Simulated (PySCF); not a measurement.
## MAt for M along the alkali metals

CCSD(T) with double-zeta basis sets in PySCF, for the lowest determinant that a PBE0 search found; no spin–orbit coupling. De refers to high-spin ground-configuration atoms.

```csv
M,basis,"reference, frozen orbitals",state (unpaired electrons),Re (Å),ωe (cm⁻¹),De (eV)
Li,cc-pVDZ/cc-pVDZ-PP,"RHF, 4",singlet (closed shell),2.525,464,3.27
Na,def2-SVP,"RHF, 5",singlet (closed shell),2.842,231,2.87
K,def2-SVP,"RHF, 9",singlet (closed shell),3.216,163,2.95
Rb,def2-SVP,"RHF, 4",singlet (closed shell),3.351,120,2.87
Cs,def2-SVP,"RHF, 4",singlet (closed shell),3.527,100,2.99
```

The shortest bond is that of LiAt (2.525 Å), the longest that of CsAt (3.527 Å).

The rows differ in basis set, which adds steps of its own.

Down a group the atoms grow and get heavier, so bonds lengthen and wavenumbers fall; this series shows no clear exception.

Correlated steps freeze the inner cores (4 to 9 orbitals); shallow outer-core shells are correlated. Correlated levels converge slowly with the basis: in double zeta they bind strong bonds too weakly, by up to about 1 eV, and carry superposition errors of some tenths. These are scalar-relativistic numbers at best; spin–orbit coupling would shift them, the dissociation energy most. Where the molecule has an RHF reference, its open-shell atoms are computed with UHF.
